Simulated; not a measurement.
Reaction (cleavage of the B–Al bond): `C[BH][AlH2]` + `OC=[Se]` → `CBOC=[Se]` + `[AlH3]`

Isolated molecules relaxed with PBE0-D4/def2-TZVP; ΔE leaves out vibrations. CCSD(T)/CBS is the MP2 limit (def2-TZVPP, def2-QZVPP) plus CCSD(T) − MP2 in def2-TZVPP, frozen cores. This one scheme is used for every species. For Se outer-core shells are correlated without core-valence functions, which leaves a few kJ/mol of doubt a bond. Scalar relativity is left out up to krypton. Each species was taken in one conformer, which may not be the lowest.

`C[BH][AlH2]`:

Z-matrix (Å, degrees):
```
C
B 1 1.558
H 1 1.094 2 114.3
H 1 1.091 2 117.4 3 130.8
H 1 1.106 2 102.6 3 -113.0
Al 2 2.128 1 127.0 3 -149.9
H 2 1.207 1 115.2 3 34.1
H 6 1.597 2 121.8 1 -85.9
H 6 1.596 2 121.4 1 95.4
```

`OC=[Se]`:

Cartesian coordinates in Å:
```
O -0.214 -0.546 -0.834
C -0.006 0.093 0.310
Se -0.747 -0.359 1.832
H 0.291 -0.132 -1.546
H 0.677 0.943 0.238
```

`CBOC=[Se]`:

Cartesian coordinates in Å:
```
C 0.296 0.296 1.300
B 0.558 -0.785 0.220
O -0.133 -0.882 -0.974
C -0.814 0.027 -1.651
Se -0.397 1.719 -1.877
H 1.156 0.978 1.317
H -0.596 0.903 1.147
H 0.266 -0.168 2.290
H 1.345 -1.673 0.369
H -1.681 -0.415 -2.141
```

`[AlH3]`:

```xyz
4

Al    0.000    0.000    0.000
H     1.443    0.648    0.107
H    -0.711   -0.570    1.298
H    -0.732   -0.079   -1.405
```

```csv
level,ΔE (kJ/mol)
MP2/def2-QZVPP,-169.2
MP2/CBS(def2),-168.7
```

Question: What does CCSD(T)/CBS give? (Estimate.)

Answer: Computed: -161.3 kJ/mol. The listed levels differ from it by -7.9, -7.4 kJ/mol.

Largest T1 diagnostic among the species: 0.017.

From PBE to PBE0 (25 % exact exchange), in def2-TZVPP and without D4, ΔE moves by −5.1 kJ/mol. The D4 term adds −7.0 kJ/mol with B3LYP and −3.9 kJ/mol with PBE0; it sums over pairs of atoms, weighted by their polarisabilities, and B3LYP, whose exchange is more repulsive, gets the larger term.

B3LYP here is the variant with VWN-RPA as its local correlation; programs differ in this.

CCSD(T)/CBS has its own doubt, a few kJ/mol and more with outer-core shells, so smaller differences from it don't rank the levels.

Wall times of runs on species here (4 to 10 atoms): PBE0-D4/def2-TZVPP single point (4 runs), 0.35 to 3.2 s each on 2 to 4 threads; CCSD(T)/def2-QZVPP single point, 4.9 s on 2 threads; MP2/def2-QZVPP single point (3 runs), 6 to 29 s each on 2 to 4 threads; PBE0-D4/def2-TZVP relaxation (4 runs), 1.1 to 34 s each on 2 to 4 threads; CCSD(T)/def2-TZVPP single point (4 runs), 0.85 s to 2.2 min each on 2 to 4 threads; PBE0-D4/def2-TZVP vibrational analysis (3 runs), 6 to 39 s each on 2 threads. They ran on various AMD EPYC, Arm Neoverse and Intel Xeon processors (where recorded). Some hosts were shared with other jobs. The program was a development build.
